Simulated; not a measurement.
Reactions of `BB[CH2][InH2]`.

Computed with an electronic-structure code on PBE0-D4/def2-TZVP structures; ΔE is electronic, products minus reactants. CCSD(T)/CBS is the MP2 limit (def2-TZVPP, def2-QZVPP) plus CCSD(T) − MP2 in def2-TZVPP, frozen cores. This one scheme is used for every species. DFT in def2-TZVPP. Elements past krypton have def2 core potentials. For Br, In outer-core shells are correlated without core-valence functions, which leaves a few kJ/mol of doubt a bond. Scalar relativity is left out up to krypton. Each species was taken in one conformer, which may not be the lowest.

```json
{"reaction": "`BB[CH2][InH2]` + dimethylamine → `C[N](C)[InH2]` + `BBC`", "CCSD/CBS(def2) (kJ/mol)": "2", "ωB97M-V (kJ/mol)": "5", "CCSD(T)/CBS(def2) (kJ/mol)": "5"}
{"reaction": "`BB[CH2][InH2]` + HBr → `BBBr` + `[CH3][InH2]`", "CCSD/CBS(def2) (kJ/mol)": "-40", "ωB97M-V (kJ/mol)": "-38", "CCSD(T)/CBS(def2) (kJ/mol)": "-34"}
{"reaction": "`BB[CH2][InH2]` + H₂ → `BB` + `[CH3][InH2]`", "CCSD/CBS(def2) (kJ/mol)": "25", "ωB97M-V (kJ/mol)": "25", "CCSD(T)/CBS(def2) (kJ/mol)": "36"}
{"reaction": "`BB[CH2][InH2]` + H₂O → `BBO` + `[CH3][InH2]`", "CCSD/CBS(def2) (kJ/mol)": "-73", "ωB97M-V (kJ/mol)": "-79", "CCSD(T)/CBS(def2) (kJ/mol)": "-65"}
{"reaction": "`BB[CH2][InH2]` + H–F → `[F][InH2]` + `BBC`", "CCSD/CBS(def2) (kJ/mol)": "-52", "ωB97M-V (kJ/mol)": "-59", "CCSD(T)/CBS(def2) (kJ/mol)": "-43"}
{"reaction": "`BB[CH2][InH2]` + `[SiH3][SiH2]S` → `[SiH3][SiH2][S][InH2]` + `BBC`", "CCSD/CBS(def2) (kJ/mol)": "-89", "ωB97M-V (kJ/mol)": "-88", "CCSD(T)/CBS(def2) (kJ/mol)": "-83"}
{"reaction": "`BB[CH2][InH2]` + NH₃ → `BBN` + `[CH3][InH2]`", "CCSD/CBS(def2) (kJ/mol)": "-76", "ωB97M-V (kJ/mol)": "-81", "CCSD(T)/CBS(def2) (kJ/mol)": "-69"}
{"reaction": "`BB[CH2][InH2]` + H–F → `F[CH2][InH2]` + `BB`", "CCSD/CBS(def2) (kJ/mol)": "166", "ωB97M-V (kJ/mol)": "153", "CCSD(T)/CBS(def2) (kJ/mol)": "176"}
{"reaction": "`BB[CH2][InH2]` + CH₃OH → `BBCOC` + `[InH3]`", "CCSD/CBS(def2) (kJ/mol)": "116", "ωB97M-V (kJ/mol)": "102", "CCSD(T)/CBS(def2) (kJ/mol)": "124"}
{"reaction": "`BB[CH2][InH2]` + `FC1C=N1` → `F[C]1([InH2])C=N1` + `BBC`", "CCSD/CBS(def2) (kJ/mol)": "50", "ωB97M-V (kJ/mol)": "45", "CCSD(T)/CBS(def2) (kJ/mol)": "55"}
```

Largest T1 diagnostic: 0.017, for `C[N](C)[InH2]`.

Wall times of runs on species here (2 to 13 atoms): PBE0-D4/def2-TZVPP single point (23 runs), 0.05 to 4.2 s each on 2 to 4 threads; B97M-V/def2-TZVPP single point (22 runs), 0.15 to 12 s each on 2 to 4 threads; CCSD(T)/def2-QZVPP single point (8 runs), 0.15 to 87 s each on 2 threads; PBE0-D4/def2-TZVP relaxation (23 runs), 0.15 s to 1.9 min each on 2 to 4 threads; CCSD(T)/def2-TZVPP single point (23 runs), 0.1 s to 3.5 min each on 2 to 4 threads; PBE0-D4/def2-TZVP vibrational analysis (22 runs), 0.15 s to 3.1 min each on 2 to 4 threads. They ran on various AMD EPYC, Arm Neoverse and Intel Xeon processors (where recorded). Some hosts were shared, and the program was a development build.
